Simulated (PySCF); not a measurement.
Order these species by their calculated properties.

Species are written as SMILES; each is one conformer at its optimised geometry, gas phase, non-relativistic unless stated; the electronic structure was computed with PySCF and density fitting.

Dipoles, sizes and rotational constants follow the conformer. The torsions of the flexible species, by atom-mapped SMILES:
- `[CH2:1]=[CH:2][CH2:3][CH3:4]`: C1–C2–C3–C4 118°
- `[CH:1]1=[CH:2][O:3][C:4]([c:5]2[cH:6][cH:7][cH:8][o:9]2)=[CH:10][CH2:11]1`: O3–C4–C5–C6 0°
- `[F:1][CH:2]([F:3])[CH2:4][n+:5]1[cH:6][cH:7][o:8][cH:9]1`: F1–C2–C4–N5 -58°, C2–C4–N5–C6 88°
- `[CH3:1][O:2][C:3](=[O:4])[c:5]1[cH:6][p:7][cH:8][p:9][c:10]1[CH3:11]`: C1–O2–C3–O4 0°, O2–C3–C5–C6 57°
- `[CH3:1][CH2:2][PH:3][CH2:4][CH3:5]`: C1–C2–P3–C4 169°, C2–P3–C4–C5 -168°
- `[CH3:1][O:2][C:3](=[O:4])[c:5]1[p:6][cH:7][c:8]([CH3:9])[cH:10][p:11]1`: C1–O2–C3–O4 0°, O2–C3–C5–P6 179°
- `[H]/[N:1]=[CH:2]\[C@@H:3]1[CH2:4][C@@H:5]1[S:6](=[O:7])(=[O:8])[O-:9]`: N1–C2–C3–C4 -142°, C4–C5–S6–O7 111°
- `[CH2:1]=[CH:2][CH2:3][Si:4]1([C:5]#[N:6])[SiH2:7][CH2:8][SiH2:9]1`: C1–C2–C3–Si4 101°, C2–C3–Si4–C5 179°

The conformers of `[H]/N=C\[C@H]1CCSC1` and `N[Si@@H](C[SiH3])N1CCCC1` aren't listed.

(1) Rank by HOMO energy, highest first (PBE0/pcSseg-1 at GFN2-xTB geometries).
A. `FC(F)C[n+]1ccoc1`
B. `COC(=O)c1cpcpc1C`
C. `C1=COC(c2ccco2)=CC1`
D. `[H]/N=C\[C@H]1CCSC1`
E. `C=CCC`

(2) By how much do the two ends of that ranking differ?

(3) Rank by smallest rotational constant, lowest first (GFN2-xTB).
A. `C=CC[Si]1(C#N)[SiH2]C[SiH2]1`
B. `C=CCC`
C. `COC(=O)c1pcc(C)cp1`
D. `FC(F)C[n+]1ccoc1`
E. `CCPCC`
F. `[O-]S([C@H]1C[C@H]1/C=N\[H])(=O)=O`

(4) Give the two extremes of that set in cm⁻¹.

(5) Rank by HOMO–LUMO gap, highest first (PBE0/pcSseg-1 at GFN2-xTB geometries).
A. `FC(F)C[n+]1ccoc1`
B. `C=CCC`
C. `N[Si@@H](C[SiH3])N1CCCC1`
D. `CCPCC`
E. `S1CC[C@H](/C=N\[H])C1`
F. `COC(=O)c1cpcpc1C`
G. `C=CC[Si]1(C#N)[SiH2]C[SiH2]1`

(6) Rank by dipole moment, lowest first (PBE0/pcSseg-1 at GFN2-xTB geometries).
A. `COC(=O)c1cpcpc1C`
B. `C=CCC`
C. `C=CC[Si]1(C#N)[SiH2]C[SiH2]1`
D. `COC(=O)c1pcc(C)cp1`
E. `CCPCC`

## Answers

(1) C (-5.87 eV), D (-6.42 eV), B (-7.23 eV), E (-7.41 eV), A (-13.23 eV).

(2) By 7.36 eV, between `C1=COC(c2ccco2)=CC1` and `FC(F)C[n+]1ccoc1`.

(3) C (0.422 GHz), A (0.636 GHz), F (0.987 GHz), D (1.105 GHz), E (1.566 GHz), B (4.156 GHz).

(4) `COC(=O)c1pcc(C)cp1`: 0.0141 cm⁻¹; `C=CCC`: 0.1386 cm⁻¹.

(5) B (7.93 eV), D (7.66 eV), C (7.27 eV), A (6.85 eV), E (6.17 eV), G (6.05 eV), F (5.12 eV).

(6) B (0.37 D), E (1.34 D), A (2.17 D), D (3.01 D), C (4.06 D).

Time and hardware: 10 timed runs behind this (PBE0/pcSseg-1 NMR shielding; inputs of 12 to 25 atoms) needed 5.2 s to 3.8 min of wall time each (median 43 s), on one thread of various Arm Neoverse and Intel Xeon processors (where recorded). Some hosts were shared with other jobs.
